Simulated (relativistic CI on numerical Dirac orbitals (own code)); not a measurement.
## Fl XX: q coefficients and field-shift factors

Calculated at this level of theory: Dirac-Coulomb-Breit CI, separate exchange-only KLI orbitals for each configuration, derivatives by finite differences, unscaled Slater integrals, QED left out (own radial code, finite nucleus).

CI space (outside the closed core [Xe] 4f14 5d10 6p6): 5f⁹6s², 5f¹¹, 5f¹⁰6s, 5f¹⁰7s, 5f⁹7s². Levels of other configurations are missing.

With x = (α/α₀)² − 1 an excitation energy changes as ω = ω₀ + qx; K = 2q/ω₀ is the relative enhancement. Terms are leading LS components, so labels can repeat. The field-shift factor is F = δν/δ⟨r²⟩ for the transition from the lowest level.

Lowest level 5f⁹6s² ⁶H°15/2.

| Level | ω₀ (cm⁻¹) | q (cm⁻¹) | F (GHz/fm²) |
| --- | --- | --- | --- |
| 5f⁹6s² ⁴F°9/2 | 15323.7 | -1899 | 2.33 |
| 5f⁹6s² ⁴G°11/2 | 20168.4 | 1440 | 5.15 |
| 5f⁹6s² ⁴D°3/2 | 27848.8 | -3624 | 4.21 |
| 5f⁹6s² ²D°5/2 | 46050.9 | 1700 | 11 |
| 5f⁹6s² ²F°7/2 | 51101.6 | 11730 | 15.7 |
| 5f⁹6s² ⁶H°13/2 | 53218.7 | 55390 | 41.9 |
| 5f⁹6s² ⁶H°15/2 | 60937.4 | 47320 | 39.3 |
| 5f⁹6s² ⁶F°11/2 | 63634.4 | 55850 | 44.7 |
| 5f⁹6s² ⁴F°7/2 | 66876.6 | 53170 | 43.6 |
| 5f⁹6s² ⁶F°9/2 | 67397.4 | 55610 | 44.9 |
| 5f⁹6s² ⁴D°1/2 | 74825.4 | 52630 | 45.3 |
| 5f⁹6s² ⁴K°17/2 | 75345.8 | 48460 | 43.4 |
| 5f⁹6s² ⁴D°5/2 | 76746.1 | 54840 | 46.7 |
| 5f⁹6s² ⁴M°21/2 | 79051.5 | 49470 | 45 |
| 5f⁹6s² ⁴L°19/2 | 79518.2 | 48860 | 44.7 |
| 5f⁹6s² ⁴H°13/2 | 87040.5 | 51490 | 47.3 |
| 5f⁹6s² ⁴G°5/2 | 88179.7 | 57520 | 50.5 |
| 5f⁹6s² ²I°11/2 | 89116.1 | 49630 | 46.7 |
| 5f⁹6s² ²H°9/2 | 89760.5 | 49930 | 46.8 |
| 5f⁹6s² ⁴P°3/2 | 92909.6 | 52140 | 48.6 |
| 5f⁹6s² ⁶P°7/2 | 96089.2 | 56700 | 51.2 |
| 5f⁹6s² ²K°15/2 | 96389.3 | 49720 | 48.7 |
| 5f⁹6s² ²H°9/2 | 98808.6 | 50380 | 49.7 |

At this charge energies of transitions that change n are usually good to better than 1 %, and those within a shell (Δn = 0) to a few per cent. Terms inside the open d or f shell come out 10 to 20 % too wide with unscaled integrals.

Q: Which transition from the lowest level has the largest |K|?

A: 5f⁹6s² ⁶H°13/2 at 53218.7 cm⁻¹, K = 2.08.
